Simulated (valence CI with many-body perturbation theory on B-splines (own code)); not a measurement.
Cm63+: E2, M1 decay

Computed by valence CI with perturbative core correlation (CI+MBPT): five valence electrons over a frozen Dirac-Fock core [Ar] 3d10, radial functions for each j: 11 s, 11 p, 10 d, 8 f, 5 g, 2 h, with the one-electron correlation potential Σ1, the two-electron term Σ2, the three-electron term Σ3, Breit, model QED; selected CI, second order for the rest, scaled by the run's own slope (own B-spline code, finite nucleus).

No measured spectrum was set against this ion. As an estimate, large intervals hold to a few tenths of a per cent, small ones and those within an open d or f shell to about a per cent. Among the levels kept, up to 2000 cm⁻¹ of a level comes from second order outside the variational space, and about a tenth of that is noise between levels of different J, which matters for small intervals.

Lines 1 to 22 of 22 in falling wavelength, among levels below 10301 × 10³ cm⁻¹, chosen from the decays that carry over 1 % of a level's rate. Wavelengths and rates use the calculated energies. Electric multipoles are in the length gauge, E1 and E2 with the static RPA response of the core. S is in atomic units (e²a₀⁴ for E2 and M2, e²a₀⁶ for E3), for M1 in squared Bohr magnetons. Weak lines are less certain than strong ones. Lines between different terms over intervals too small for the method are left out, as are lines whose strength nearly cancels.

Levels are named by their leading jj configuration (3d3/2^4 stands for four electrons in 3d with j = 3/2), which in mixed levels can hold well under half, so a name can repeat and another be missing. Letters in brackets count levels of one name in rising energy.

| λ vac (Å) | Upper | Lower | Type | A (s⁻¹) | S (a.u.) |
| --- | --- | --- | --- | --- | --- |
| 156.6 | (4s^2 4p1/2 4p3/2 4d5/2) J=9/2 | (4s^2 4p1/2 4p3/2 4d3/2) J=7/2 | M1 | 2.88e+06 | 4.10e+00 |
| 33.91 | (4s^2 4p3/2^2 4d5/2) J=9/2 | (4s^2 4p1/2 4p3/2 4d5/2) J=7/2 [b] | M1 | 1.44e+08 | 2.08e+00 |
| 33.71 | (4s^2 4p3/2^2 4d5/2) J=9/2 | (4s^2 4p1/2 4p3/2 4d5/2) J=5/2 [b] | E2 | 1.34e+07 | 5.20e-03 |
| 33.57 | (4s^2 4p1/2 4p3/2 4d5/2) J=7/2 [a] | (4s^2 4p1/2^2 4d5/2) J=5/2 | M1 | 2.90e+08 | 3.26e+00 |
| 32.79 | (4s^2 4p1/2 4p3/2 4d5/2) J=9/2 | (4s^2 4p1/2^2 4d5/2) J=5/2 | E2 | 3.16e+07 | 1.07e-02 |
| 32.60 | (4s^2 4p3/2^2 4d5/2) J=7/2 | (4s^2 4p1/2 4p3/2 4d5/2) J=5/2 [a] | M1 | 2.42e+08 | 2.49e+00 |
| 32.53 | (4s^2 4p3/2^2 4d5/2) J=5/2 [a] | (4s^2 4p1/2 4p3/2 4d5/2) J=3/2 [b] | M1 | 1.83e+08 | 1.40e+00 |
| 32.45 | (4s^2 4p1/2 4p3/2^2) J=3/2 | (4s^2 4p1/2^2 4p3/2) J=3/2 | M1 | 5.02e+08 | 2.54e+00 |
| 32.45 | (4s^2 4p1/2 4p3/2^2) J=3/2 | (4s^2 4p1/2^2 4p3/2) J=3/2 | E2 | 1.77e+07 | 2.28e-03 |
| 32.34 | (4s^2 4p3/2^3) J=3/2 | (4s^2 4p1/2 4p3/2^2) J=1/2 | M1 | 1.25e+08 | 6.24e-01 |
| 32.13 | (4s^2 4p3/2^2 4d5/2) J=9/2 | (4s^2 4p1/2 4p3/2 4d5/2) J=9/2 | M1 | 2.10e+08 | 2.59e+00 |
| 32.13 | (4s^2 4p3/2^2 4d5/2) J=9/2 | (4s^2 4p1/2 4p3/2 4d5/2) J=9/2 | E2 | 3.45e+07 | 1.06e-02 |
| 31.82 | (4s^2 4p1/2 4p3/2^2) J=5/2 | (4s^2 4p1/2^2 4p3/2) J=3/2 | M1 | 8.49e+07 | 6.08e-01 |
| 31.82 | (4s^2 4p1/2 4p3/2^2) J=5/2 | (4s^2 4p1/2^2 4p3/2) J=3/2 | E2 | 6.49e+07 | 1.13e-02 |
| 31.52 | (4s^2 4p3/2^2 4d5/2) J=7/2 | (4s^2 4p1/2 4p3/2 4d5/2) J=7/2 [a] | M1 | 1.65e+08 | 1.53e+00 |
| 31.51 | (4s^2 4p3/2^3) J=3/2 | (4s^2 4p1/2 4p3/2^2) J=5/2 | M1 | 1.34e+08 | 6.23e-01 |
| 31.42 | (4s^2 4p3/2^2 4d5/2) J=9/2 | (4s^2 4p1/2 4p3/2 4d5/2) J=7/2 [a] | M1 | 1.63e+08 | 1.87e+00 |
| 31.42 | (4s^2 4p3/2^2 4d5/2) J=9/2 | (4s^2 4p1/2 4p3/2 4d5/2) J=7/2 [a] | E2 | 2.97e+07 | 8.13e-03 |
| 31.02 | (4s^2 4p1/2 4p3/2^2) J=1/2 | (4s^2 4p1/2^2 4p3/2) J=3/2 | M1 | 2.73e+08 | 6.05e-01 |
| 31.02 | (4s^2 4p1/2 4p3/2^2) J=1/2 | (4s^2 4p1/2^2 4p3/2) J=3/2 | E2 | 5.22e+07 | 2.67e-03 |
| 30.92 | (4s^2 4p3/2^3) J=3/2 | (4s^2 4p1/2 4p3/2^2) J=3/2 | M1 | 5.44e+08 | 2.38e+00 |
| 29.96 | (4s^2 4p3/2^2 4d5/2) J=5/2 [a] | (4s^2 4p1/2 4p3/2 4d5/2) J=7/2 [a] | M1 | 2.93e+08 | 1.75e+00 |

Time and hardware: a run of the calculation behind this took 5.5 min of wall time on one thread of Arm Neoverse V1. The host was shared with other jobs.
